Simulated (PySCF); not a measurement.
F2H, charge -1, multiplicity 1.

```xyz
3

F      0.0000     0.0000    -1.1602
H      0.0000     0.0000     0.0000
F      0.0000     0.0000     1.1602
```
Charge -1, spin multiplicity 1.

Coordinates come from a PBE-D3(BJ)/def2-TZVPD optimisation.

These are PBE/pcSseg-2 (PySCF) values and carry that method's errors. Non-relativistic, no solvent.

Computed absolute GIAO shielding of each atom: isotropic value and principal components (ppm):
| atom | σ(iso) | σ11 | σ22 | σ33 | span |
|---|---|---|---|---|---|
| F1 | 394.4 | 349.5 | 349.5 | 484.1 | 134.6 |
| H2 | 14.2 | -3.4 | -3.4 | 49.4 | 52.8 |
| F3 | 394.4 | 349.5 | 349.5 | 484.1 | 134.6 |
